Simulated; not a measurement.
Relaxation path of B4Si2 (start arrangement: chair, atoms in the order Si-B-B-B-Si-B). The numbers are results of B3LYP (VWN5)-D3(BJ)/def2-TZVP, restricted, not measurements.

```xyz
6

Si     1.7346     0.0000     0.3137
B      0.8673     1.5022    -0.3137
B     -0.8673     1.5022     0.3137
B     -1.7346     0.0000    -0.3137
Si    -0.8673    -1.5022     0.3137
B      0.8673    -1.5022    -0.3137
```
Charge 0, spin multiplicity 1.

Energy above the end point at the optimiser's evaluations (trial steps that it rejected included):

| evaluation | kcal/mol |
|---|---|
| 1 | 134.49 |
| 3 | 85.63 |
| 4 | 71.33 |
| 6 | 46.75 |
| 8 | 21.14 |
| 10 | 3.07 |
| 11 | 0.91 |
| 13 | 0.50 |
| 15 | 0.02 |
| 17 | 0.01 |
| 18 | 0.00 |
| 20 | 0.00 |

Distances along the way (Å):

```json
[
 {"evaluation": "1", "B2–B6": "3.00", "B3–B6": "3.53", "B4–B6": "3.00"},
 {"evaluation": "4", "B2–B6": "2.58", "B3–B6": "3.16", "B4–B6": "2.58"},
 {"evaluation": "8", "B2–B6": "1.81", "B3–B6": "2.34", "B4–B6": "1.81"},
 {"evaluation": "12", "B2–B6": "1.73", "B3–B6": "1.75", "B4–B6": "1.73"},
 {"evaluation": "16", "B2–B6": "1.72", "B3–B6": "1.70", "B4–B6": "1.72"},
 {"evaluation": "20", "B2–B6": "1.73", "B3–B6": "1.70", "B4–B6": "1.73"}
]
```

Outcome: the atoms rearrange to a network that is planar, 9 bonds (3 B with 3 neighbours, 1 B with 5 neighbours, 2 Si with 2 neighbours); minimum (C2v). The multiplicity was held at 1; other spin states were not compared, and one may lie lower. Another start of this set ends 0.90 kcal/mol lower at this level (planar, 9 bonds (2 B with 3 neighbours, 2 B with 4 neighbours, 2 Si with 2 neighbours); C2h).
